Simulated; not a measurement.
Species: O V. Configuration: [He] 2s2 (the NIST ground configuration).

Calculated with a radial shooting solver on a logarithmic mesh with Libxc functionals: scalar-relativistic Kohn-Sham, LB94 model potential, spin-polarised, spherical densities, finite nucleus; Fermi nuclear charge, rms radius 2.6991 fm.

Energy parts (Ry):
| part | energy |
|---|---|
| kinetic | 136.92261 |
| electron-nucleus | -295.39201 |
| Hartree | 33.77073 |
(The LB94 potential has no energy functional, so no total or exchange-correlation energy is given.)

Orbitals (lengths in bohr, moments of r in powers of bohr; <r^-3> diverges for s and p1/2; r(90%) holds 90 % of the orbital's charge):
orbital  occ.  eigenvalue (Ry)     <r^4>  r(90%)  <r^-3>    <r^2>
1s          2        -47.89191  0.007022   0.352       -  0.05237
2s          2         -8.18652     1.791    1.44       -    1.024
2p          0         -7.31690     1.450    1.37   11.01   0.8550
3s          0         -3.26259     50.44    3.30       -    5.876
3d          0         -2.81382     35.74    3.05  0.3570    4.693

The highest occupied level is 2s at -111.38 eV. Summed over all electrons, <r^2> = 2.153 bohr^2, which gives a Langevin (diamagnetic) susceptibility term of -1.71 x 10^-6 cm^3/mol. The density falls to 0.001 e/bohr^3 at r = 2.14 bohr. The electron density at the nucleus is 330.4 e/bohr^3 (large components only).

Timing: the run behind this took 0.9 s of wall time on one thread (processor not recorded).
